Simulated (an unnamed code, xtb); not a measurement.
One start relaxed at several levels (xtb for GFN2-xTB, else the unnamed code in def2-TZVP; the unnamed code runs restricted): GeC(CH3)2, start arrangement: trans-bent.

```xyz
10

Ge    -0.2837    -0.4717    -0.7184
C      0.3220     0.8122     0.6330
C     -0.4966    -2.3681    -0.2427
H     -0.8384    -2.9271    -1.1143
H      0.4630    -2.7705     0.0918
H     -1.2328    -2.4628     0.5595
C      0.4870     2.2829     0.2640
H      0.8289     2.8419     1.1357
H      1.2233     2.3777    -0.5382
H     -0.4725     2.6854    -0.0704
```
Charge 0, spin multiplicity 1.

Bonds are judged by distance (1.2 times the sum of covalent radii, 1.32 for bridging hydrogen, 1.5 where pieces are held stiffly; atoms across a flat four-ring of two O, N, S or halogen bridges, and doubly bridged s-block atoms, are not joined).

```csv
level,first stationary point,lowering from it (kcal/mol),final structure,point group,C–C bonds (Å),C–Ge bonds (Å),C–H bonds (Å),lowest mode (cm⁻¹),"rough cost (core-s, shared machine)"
GFN2-xTB,minimum,0.0,"network as at the start; three-dimensional, 9 bonds (1 C with 2 neighbours, 2 C with 4 neighbours, 1 Ge with 2 neighbours)",Cs,1.455,1.769 to 2.017,1.084 to 1.093,48,-
B3LYP (VWN5)-D3(BJ),minimum,0.0,"network as at the start; three-dimensional, 9 bonds (1 C with 2 neighbours, 2 C with 4 neighbours, 1 Ge with 2 neighbours)",Cs,1.454,1.742 to 1.995,1.087 to 1.100,45,200
```

GFN2-xTB: Another start of this set ends 44.9 kcal/mol lower at this level (C[C](C)=[Ge]; C2v).
B3LYP (VWN5)-D3(BJ): Another start of this set ends 36.0 kcal/mol lower at this level (C[C](C)=[Ge]; C2v).
